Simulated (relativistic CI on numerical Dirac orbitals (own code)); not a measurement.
Po30+: computed level list

Method of calculation: Dirac-Coulomb-Breit CI, separate exchange-only KLI orbitals for each configuration, a model potential for QED, unscaled Slater integrals (own radial code, finite nucleus).

Configuration list (outside the closed core [Ar] 3d10): 4s2 4p6 4d10 4f8, 4s2 4p6 4d10 4f7 5s, 4s2 4p6 4d9 4f9, 4s2 4p6 4d10 4f6 5s2, 4s2 4p6 4d10 4f7 5p, 4s2 4p5 4d10 4f9, 4s 4p6 4d10 4f9, 4s2 4p6 4d10 4f7 6s, 4p6 4d10 4f10, 4s2 4p6 4d10 4f7 7s, 4s 4p6 4d10 4f7 5s2, 4s 4p6 4d10 4f8 5s. Levels of other configurations are missing.

The lowest level is 4s2 4p6 4d10 4f8 7F_6, with 59 % of that term; Hund's rules for 4s2 4p6 4d10 4f8 give 7F with J = 6, in agreement.

| No. | Configuration | Term | J | E (cm⁻¹) | % | Next component (%) | Landé g | jj configuration (%) |
| --- | --- | --- | --- | --- | --- | --- | --- | --- |
| 1 | 4s2 4p6 4d10 4f8 | 7F | 6 | 0.0 | 59 | 29 5G | 1.403 | 4f7/2^2 (45) |
| 2 | 4s2 4p6 4d10 4f8 | 5D | 4 | 16404.2 | 33 | 29 7F | 1.386 | 4f7/2^2 (58) |
| 3 | 4s2 4p6 4d10 4f8 | 7F | 5 | 29088.2 | 73 | 17 5G | 1.433 | 4f5/2^5 4f7/2^3 (59) |
| 4 | 4s2 4p6 4d10 4f8 | 7F | 2 | 37450.5 | 39 | 26 5D | 1.410 | 4f7/2^2 (43) |
| 5 | 4s2 4p6 4d10 4f8 | 7F | 3 | 40574.5 | 58 | 23 5D | 1.426 | 4f5/2^5 4f7/2^3 (63) |
| 6 | 4s2 4p6 4d10 4f8 | 7F | 0 | 51147.0 | 54 | 30 5D |  | 4f5/2^4 4f7/2^4 (39) |
| 7 | 4s2 4p6 4d10 4f8 | 7F | 1 | 51646.1 | 60 | 28 5D | 1.432 | 4f5/2^5 4f7/2^3 (54) |
| 8 | 4s2 4p6 4d10 4f8 | 7F | 6 | 58862.8 | 20 | 18 3H | 1.104 | 4f7/2^2 (47) |
| 9 | 4s2 4p6 4d10 4f8 | 7F | 4 | 72496.7 | 45 | 12 3F | 1.231 | 4f5/2^4 4f7/2^4 (32) |
| 10 | 4s2 4p6 4d10 4f8 | 5L | 10 | 78243.3 | 56 | 31 3M | 1.137 | 4f5/2^5 4f7/2^3 (81) |
| 11 | 4s2 4p6 4d10 4f8 | 5D | 4 | 82734.8 | 43 | 14 5G | 1.257 | 4f5/2^4 4f7/2^4 (47) |
| 12 | 4s2 4p6 4d10 4f8 | 5H | 7 | 83133.0 | 24 | 21 3I | 1.105 | 4f5/2^5 4f7/2^3 (91) |
| 13 | 4s2 4p6 4d10 4f8 | 5H | 5 | 89282.2 | 29 | 16 5G | 1.116 | 4f5/2^5 4f7/2^3 (72) |
| 14 | 4s2 4p6 4d10 4f8 | 5L | 8 | 91812.3 | 28 | 26 3K | 1.102 | 4f5/2^5 4f7/2^3 (79) |
| 15 | 4s2 4p6 4d10 4f8 | 7F | 2 | 93715.8 | 43 | 27 3P | 1.374 | 4f5/2^4 4f7/2^4 (45) |
| 16 | 4s2 4p6 4d10 4f8 | 5L | 9 | 94800.1 | 50 | 21 5K | 1.122 | 4f5/2^5 4f7/2^3 (63) |
| 17 | 4s2 4p6 4d10 4f8 | 5G | 3 | 95581.7 | 34 | 20 5H | 0.896 | 4f5/2^5 4f7/2^3 (71) |
| 18 | 4s2 4p6 4d10 4f8 | 5L | 6 | 99966.4 | 22 | 19 5H | 1.024 | 4f5/2^5 4f7/2^3 (57) |
| 19 | 4s2 4p6 4d10 4f8 | 5G | 2 | 103972.2 | 57 | 28 3F | 0.575 | 4f5/2^5 4f7/2^3 (60) |
| 20 | 4s2 4p6 4d10 4f8 | 5G | 5 | 106353.5 | 24 | 20 5F | 1.185 | 4f5/2^5 4f7/2^3 (87) |
| 21 | 4s2 4p6 4d10 4f8 | 3H | 6 | 109996.9 | 26 | 15 5I | 1.098 | 4f5/2^5 4f7/2^3 (48) |
| 22 | 4s2 4p6 4d10 4f8 | 5I | 7 | 112261.0 | 27 | 19 3K | 1.090 | 4f5/2^5 4f7/2^3 (62) |
| 23 | 4s2 4p6 4d10 4f8 | 1S | 0 | 114944.1 | 36 | 34 3P |  | 4f5/2^4 4f7/2^4 (36) |
| 24 | 4s2 4p6 4d10 4f8 | 3G | 5 | 117248.8 | 25 | 23 3H | 1.175 | 4f5/2^5 4f7/2^3 (56) |
| 25 | 4s2 4p6 4d10 4f8 | 5F | 4 | 117730.4 | 32 | 20 5G | 1.217 | 4f5/2^4 4f7/2^4 (46) |
| 26 | 4s2 4p6 4d10 4f8 | 5D | 3 | 119475.8 | 33 | 23 5F | 1.336 | 4f5/2^5 4f7/2^3 (57) |
| 27 | 4s2 4p6 4d10 4f8 | 5H | 7 | 121446.5 | 36 | 26 5L | 1.110 | 4f5/2^4 4f7/2^4 (79) |
| 28 | 4s2 4p6 4d10 4f8 | 5P | 2 | 125638.8 | 31 | 27 5D | 1.540 | 4f5/2^5 4f7/2^3 (67) |
| 29 | 4s2 4p6 4d10 4f8 | 5L | 8 | 126963.1 | 43 | 36 5I | 1.124 | 4f5/2^4 4f7/2^4 (76) |
| 30 | 4s2 4p6 4d10 4f8 | 3H | 4 | 127876.3 | 32 | 21 5I | 0.859 | 4f5/2^5 4f7/2^3 (54) |

Energies count from the lowest computed level. Filled j subshells are mostly left out of the jj labels.

The mean weight of the leading LS term, summed over parents, in these 30 levels is 39 %, and that of the leading jj configuration (from the same eigenvectors) 59 %, so the LS labels are nominal.

At this charge energies of transitions that change n are usually good to better than 1 %, and those within a shell (Δn = 0) to a few per cent. Terms inside the open d or f shell come out too wide with unscaled integrals, by 10 to 20 % near the neutral atom and by less at high charge.

LS names give the leading component of a level, which can be under half, so a name can repeat, a term be missing and a line seem to break the LS rules.

Cost: the run behind this took 15 s (wall time) on one thread (processor not recorded).
